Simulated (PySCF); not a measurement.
C6H8, charge +1, doublet (typed; the unrestricted solution is spin-contaminated), geometry from GFN2-xTB (a state made from the parent by changing its charge; the spin is typed, not shown lowest). Base run: HF/def2-SV(P) (PySCF).

The PySCF input:
```python
from pyscf import gto, scf

mol = gto.M(
    atom='''
C     0.33777859   -1.27119403    0.50830410
C     1.38619386   -0.46392341    0.15904041
C     1.15760842    0.83601018   -0.35083035
C    -0.11673432    1.30352659   -0.52496973
C    -1.31124526    0.51800755   -0.20693935
C    -1.06417492   -0.86546475    0.38603412
H     0.52791845   -2.25931872    0.90506448
H     2.40255978   -0.81093719    0.27238558
H     2.00489873    1.45562446   -0.60468586
H    -0.27631911    2.29612063   -0.92403381
H    -1.91711012    0.44762770   -1.12389881
H    -1.95544290    1.11993296    0.45097914
H    -1.59954793   -1.63992818   -0.18295065
H    -1.52351506   -0.95089445    1.38330471
''',
    basis='def2-sv(p)',
    charge=1,
    spin=1,
    verbose=5,
)

mf = scf.UHF(mol)
mf.kernel()
```

Each row names what was changed in the base input (with any setting that the change needs).

```csv
change,ΔE vs base (mEh),fitting functions
base,0.000,-
auxbasis = def2-tzvp-ri,-0.099,576
auxbasis = even-tempered beta=2.0,0.078,782
auxbasis = autoaux,0.204,738
auxbasis = cc-pvtz-ri,-0.181,726
auxbasis = default (with mf = mf.density_fit()),0.086,594
auxbasis = def2-universal-jkfit,0.086,594
auxbasis = def2-universal-jfit,2.182,382
auxbasis = cc-pvdz-jkfit,0.218,604
auxbasis = def2-svp-ri,-3.240,400
```

A fitting set is made for a task (jfit for Coulomb, jkfit for Coulomb and exchange, ri for correlation) and for a family of orbital bases.

Open shells are given as the SCF converged; they aren't shown to be the lowest states, and a large step between rows can be another state.
